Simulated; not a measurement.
The same redistribution along the group B, Al, Ga, In.

Computed with an electronic-structure code on PBE0-D4/def2-TZVP structures; ΔE is electronic, products minus reactants. CCSD(T)/CBS adds triple-zeta CCSD(T) − MP2 to the extrapolated MP2 energy (def2 sets, frozen cores). This one scheme is used for every species. DFT in def2-TZVPP. def2 core potentials past Kr. For Ga, In outer-core shells are correlated without core-valence functions, which leaves a few kJ/mol of doubt a bond. Scalar relativity is left out up to krypton. One conformer a species, not always the lowest.

```tsv
reaction	PBE0-D4 (kJ/mol)	r2SCAN-D4 (kJ/mol)	HF/CBS(def2) (kJ/mol)	CCSD(T)/CBS(def2) (kJ/mol)
`FB(F)F` + `NC([SiH3])S` → `NB(F)F` + `FC([SiH3])S`	36	33	41	44
`[F][Al]([F])[F]` + `NC([SiH3])S` → `[NH2][Al]([F])[F]` + `FC([SiH3])S`	89	86	93	99
`[F][Ga]([F])[F]` + `NC([SiH3])S` → `[NH2][Ga]([F])[F]` + `FC([SiH3])S`	36	34	42	35
`[F][In]([F])[F]` + `NC([SiH3])S` → `[NH2][In]([F])[F]` + `FC([SiH3])S`	37	35	46	39
```

Largest T1 diagnostic: 0.018, for `[F][In]([F])[F]`.

Wall times of runs on species here: PBE0-D4/def2-TZVP vibrational analysis (8 runs), 5.5 s to 2.3 min each. They ran on 2 to 4 threads of various Arm Neoverse and Intel Xeon processors (where recorded). Some shared hosts; development build.
